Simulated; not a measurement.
Species: BNH6 (charge 0, triplet). 
Geometry from a B3LYP-D3(BJ)/def2-TZVP optimisation:
```xyz
8

B     -0.8153     0.0506     0.1246
N      0.7087    -0.0759    -0.0073
H     -1.4364    -0.1385    -0.9692
H     -1.3167     0.9464    -0.6265
H     -1.4106    -0.1946     1.1091
H      1.0209    -1.0681     0.1905
H      1.1986     0.5421     0.6991
H      1.0601     0.1910    -0.9750
```
Charge 0, spin multiplicity 3.

Question: Give the harmonic wavenumbers at B3LYP-D3(BJ)/def2-TZVP (finite differences of forces, unscaled).

Answer: 143, 388, 581, 748, 831, 872, 954, 1016, 1216, 1256, 1348, 1369, 2002, 2186, 2342, 2491, 2748, 2778 cm⁻¹. Zero-point energy 36.1 kcal/mol.

Question: From these and the geometry, give the ideal-gas thermochemistry at 298.15 K and 1 atm (rigid rotor, harmonic oscillator).

Answer: Point group Cs, rotational symmetry number 1. Rotational constants 77.36, 19.41, 17.83 GHz. S(trans) 36.21, S(rot) 20.02, S(vib) 5.16, S(elec, spin only) 2.18, S 63.6 cal/(mol K). H(298) - H(0) 3.31 kcal/mol; G - E(el) 20.5 kcal/mol.
